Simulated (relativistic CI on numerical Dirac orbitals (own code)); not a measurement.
Slater and spin-orbit integrals, Mc⁴³⁺

Calculated at this level of theory: Dirac-Coulomb-Breit CI, KLI orbitals optimised for each configuration, model QED (radiative potential, 1s self-energy scaled to tabulated hydrogen-like ionisation energies up to Z = 110 and extrapolated), unscaled Slater integrals (own radial code, finite nucleus).

Slater integrals F^k, G^k are unscaled and averaged over j, outside the closed core [Kr] 4d10 4f14; ζ comes from projecting the Hamiltonian with its Breit term on Σ l·s of the shell.

- 5s2 5p6 5d4: F^2(5d,5d) = 207610, F^4(5d,5d) = 144050, ζ(5d) = 152460 cm⁻¹; <r>(5d) = 0.4956, <r^2>(5d) = 0.2767 (bohr units).
- 5s2 5p6 5d3 5f: F^2(5d,5d) = 207590, F^4(5d,5d) = 144030, ζ(5d) = 152680, F^2(5d,5f) = 201110, F^4(5d,5f) = 138160, G^1(5d,5f) = 245860, G^3(5d,5f) = 159800, G^5(5d,5f) = 117760, ζ(5f) = 29380 cm⁻¹; <r>(5d) = 0.4956, <r^2>(5d) = 0.2767, <r>(5f) = 0.513, <r^2>(5f) = 0.2986 (bohr units).
- 5s2 5p5 5d5: ζ(5p) = 1.6243e+06, F^2(5d,5d) = 207680, F^4(5d,5d) = 144100, F^2(5p,5d) = 212910, G^1(5p,5d) = 258040, G^3(5p,5d) = 165630, ζ(5d) = 153020 cm⁻¹; <r>(5p) = 0.4565, <r^2>(5p) = 0.2345, <r>(5d) = 0.4954, <r^2>(5d) = 0.2765 (bohr units).

Task: Give the Racah parameters of the d shell in 5s2 5p6 5d4.

Result: B = F²/49 − 5F⁴/441 = 2604 cm⁻¹ and C = 35F⁴/441 = 11432 cm⁻¹.

Averages of the first 10 configurations, taken without configuration mixing, which lowers the lowest level and can move excited configurations by several eV; other configurations of the list can lie among them:

```csv
Configuration,Parity,States,Average energy above the lowest level (eV)
5s2 5p6 5d4,even,210,116.0
5s2 5p6 5d3 5f,odd,1680,368.2
5s2 5p5 5d5,odd,1512,430.4
5s2 5p6 5d3 5g,even,2160,600.1
5s2 5p6 5d3 6s,even,240,439.7
5s 5p6 5d5,even,504,759.5
5s2 5p6 5d2 5f 6s,odd,1260,693.1
5s2 5p6 5d3 6p,odd,720,588.7
5s 5p6 5d4 5f,odd,5880,1010.3
5s2 5p6 5d2 6s 6p,odd,540,913.9
```

The calculation behind this took 1.5 s on one thread of Intel Xeon 6975P-C (Granite Rapids). The host was shared with other jobs, which can slow a run.
